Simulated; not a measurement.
Isomers of C$_{2}$H$_{8}$BFSi, relaxed with PBE0-D4/def2-TZVP; electronic energies, one conformer each and not always the lowest. Functionals use def2-TZVPP; CBS adds triple-zeta CCSD(T) − MP2 to the MP2 limit of def2-TZVPP and def2-QZVPP.

(1) Order them by energy at frozen-core CCSD(T)/CBS, lowest first. (Best estimate.)
A. `BC[SiH](C)F`
B. `CB[SiH](C)F`
C. `CB(C)[SiH2]F`
D. `B[SiH](F)CC`
E. `B[SiH](C)CF`
F. `BC(F)C[SiH3]`

(2) How do r2SCAN-D4, B2PLYP, B3LYP-D4, PBE-D4 place them (kcal/mol, against `BC[SiH](C)F`)? (Estimate.)

Answers

(1) A (0.0 kcal/mol), C (10.2 kcal/mol), B (11.5 kcal/mol), D (26.1 kcal/mol), F (72.4 kcal/mol), E (73.4 kcal/mol).

(2) The calculation gave: 
| isomer | r2SCAN-D4 | B2PLYP | B3LYP-D4 | PBE-D4 |
| --- | --- | --- | --- | --- |
| `BC(F)C[SiH3]` | 71.5 | 71.6 | 70.2 | 67.7 |
| `B[SiH](C)CF` | 72.8 | 72.8 | 70.7 | 68.1 |
| `B[SiH](F)CC` | 27.4 | 26.3 | 25.8 | 25.3 |
| `CB(C)[SiH2]F` | 9.1 | 9.7 | 8.6 | 6.8 |
| `CB[SiH](C)F` | 11.0 | 11.1 | 10.5 | 9.1 |

B3LYP here is the variant with VWN-RPA as its local correlation; programs differ in this.

Wall times of runs on species here (13 atoms): PBE-D4/def2-TZVPP single point (6 runs), 2.3 to 4.8 s each; CCSD(T)/def2-TZVPP single point (6 runs), 2 to 6.1 min each. They ran on 4 threads of various Arm Neoverse and Intel Xeon processors (where recorded). Some hosts were shared with other jobs. The program was a development build.
